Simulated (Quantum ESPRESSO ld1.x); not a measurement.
Pu42+, 52 electrons, occupied as [Kr] 4d10 4f6. Calculated with ld1.x of Quantum ESPRESSO 7.5: Dirac Kohn-Sham, LDA (Slater exchange, VWN5 correlation), spin-unpolarised, spherical densities, point nucleus; open shells are shared between the two j in proportion to 2j + 1.

Spin-orbit splittings of the eigenvalues, e(l+1/2) - e(l-1/2), with zeta = 2 splitting/(2l+1) and mean radii in bohr:

| shell | occ. | splitting (eV) | zeta (eV) | <r> j=l-1/2 | <r> j=l+1/2 |
|---|---|---|---|---|---|
| 2p | 6 | 4263 | 2842 | 0.04412 | 0.05463 |
| 3p | 6 | 997.1 | 664.7 | 0.1331 | 0.1516 |
| 3d | 10 | 200.3 | 80.12 | 0.1305 | 0.1359 |
| 4p | 6 | 293.4 | 195.6 | 0.2940 | 0.3253 |
| 4d | 10 | 56.83 | 22.73 | 0.3154 | 0.3240 |
| 4f | 6 | 16.72 | 4.778 | 0.2982 | 0.3020 |

Timing: the calculation behind this took 0.68 s of wall time on one thread (processor not recorded).
